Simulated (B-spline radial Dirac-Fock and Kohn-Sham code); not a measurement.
U¹⁶⁺: scattering cross sections and density moments

System: the U¹⁶⁺ ion, configuration [Xe] 4f14 5d8.

Model: Dirac-Fock densities. Program: a B-spline atomic structure program.

* Sum of ⟨r⟩: 26.49 bohr
* Sum of ⟨r²⟩: 15.60 bohr²
* Sum of ⟨1/r⟩: 775.42 per bohr
* Langevin diamagnetic susceptibility: -12.4 × 10⁻⁶ cm³/mol
* Lamb shielding (α²/3)Σ⟨1/r⟩: 13760 ppm

Coherent scattering is the Thomson cross section weighted by f₀², without anomalous dispersion; incoherent scattering is Klein-Nishina weighted by S. The Lamb formula is the non-relativistic shielding expression. Electron correlation is left out. A dash stands where the photon energy is too low for the approximation behind that column; near and below the binding energies the other columns are rough too.

```tsv
hν (keV)	coherent (b)	incoherent (b)	incoherent per electron (b)
2	3697	–	–
5	3100	3.774	0.0497
8.0478	2421	7.147	0.0940
10	2062	9.188	0.121
30	612.7	21.82	0.287
50	298.6	26.98	0.355
200	29.48	27.81	0.366
500	5.485	21.22	0.279
```

Incoherent scattering overtakes coherent scattering between 200 and 500 keV.

Values without a named source are computed, but for edge energies of neutral atoms, which are taken from tables.
